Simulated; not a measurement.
The numbers below are computed, except where a source is named.
Question: Ionisation of the astatine ion At+, [Hg] 6p4, to At2+, [Hg] 6p3, under several functionals. Scalar-relativistic Kohn-Sham, spin-unpolarised, spherical densities, point nucleus; a radial shooting solver on a logarithmic mesh with Libxc functionals. The NIST Atomic Spectra Database gives 17.88 eV (semi-empirical). Rank these functionals by the error of their Delta-SCF ionisation energy: AM05; exchange-only B88; LDA (Slater exchange, Perdew-Zunger correlation); RPBE; exchange-only LDA; exchange-only PBE; BP86.

Answer: From best to worst: exchange-only B88 17.740 eV (-0.140); exchange-only PBE 17.719 eV (-0.161); exchange-only LDA 17.692 eV (-0.188); RPBE 18.632 eV (+0.752); AM05 18.714 eV (+0.834); BP86 18.855 eV (+0.975); LDA (Slater exchange, Perdew-Zunger correlation) 18.962 eV (+1.082). Spin polarisation and multiplet splitting are left out, so open shells lie too high by an amount that depends on their filling. Spin-orbit splitting is averaged out at the scalar-relativistic level.

Beside tabulated values, note that spin-unpolarised runs miss the spin-polarisation part of the exchange energy of open shells, and scalar-relativistic runs lack spin-orbit coupling.

Time and hardware: 14 timed runs behind this needed 0.12 to 0.14 s of wall time each (median 0.13 s), on one thread (processor not recorded).
